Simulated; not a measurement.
Results of a calculation; reference values are marked as such.
All-electron atom: the actinium ion Ac+ in [Rn] 7s1.5 6d0.5 (fractional occupations, a model configuration). Code: a radial shooting solver on a logarithmic mesh with Libxc functionals. Model: Dirac Kohn-Sham, LDA (Slater exchange, Perdew-Wang correlation), spin-unpolarised, spherical densities, finite nucleus; open shells fill j = l - 1/2 first; Fermi nuclear charge, rms radius 5.6697 fm.

Spin-orbit splittings of the eigenvalues, e(l+1/2) - e(l-1/2), with zeta = 2 splitting/(2l+1) and mean radii in bohr:

2p: occ. 6; splitting (eV) 3246; zeta (eV) 2164; <r> j=l-1/2 0.04834; <r> j=l+1/2 0.05816
3p: occ. 6; splitting (eV) 741.0; zeta (eV) 494.0; <r> j=l-1/2 0.1456; <r> j=l+1/2 0.1633
3d: occ. 10; splitting (eV) 153.0; zeta (eV) 61.22; <r> j=l-1/2 0.1411; <r> j=l+1/2 0.1464
4p: occ. 6; splitting (eV) 190.1; zeta (eV) 126.7; <r> j=l-1/2 0.3367; <r> j=l+1/2 0.3727
4d: occ. 10; splitting (eV) 35.26; zeta (eV) 14.10; <r> j=l-1/2 0.3711; <r> j=l+1/2 0.3822
4f: occ. 14; splitting (eV) 8.881; zeta (eV) 2.538; <r> j=l-1/2 0.3761; <r> j=l+1/2 0.3817
5p: occ. 6; splitting (eV) 42.94; zeta (eV) 28.63; <r> j=l-1/2 0.7474; <r> j=l+1/2 0.8282
5d: occ. 10; splitting (eV) 6.206; zeta (eV) 2.483; <r> j=l-1/2 0.9451; <r> j=l+1/2 0.9749
6p: occ. 6; splitting (eV) 6.861; zeta (eV) 4.574; <r> j=l-1/2 1.800; <r> j=l+1/2 2.034
6d: occ. 0.5; splitting (eV) 0.4770; zeta (eV) 0.1908; <r> j=l-1/2 3.085; <r> j=l+1/2 3.212
7p: occ. 0; splitting (eV) 0.8742; zeta (eV) 0.5828; <r> j=l-1/2 4.759; <r> j=l+1/2 5.272
7d: occ. 0; splitting (eV) 0.07869; zeta (eV) 0.03148; <r> j=l-1/2 8.407; <r> j=l+1/2 8.664

The calculation behind this took 0.27 s on one thread (processor not recorded).
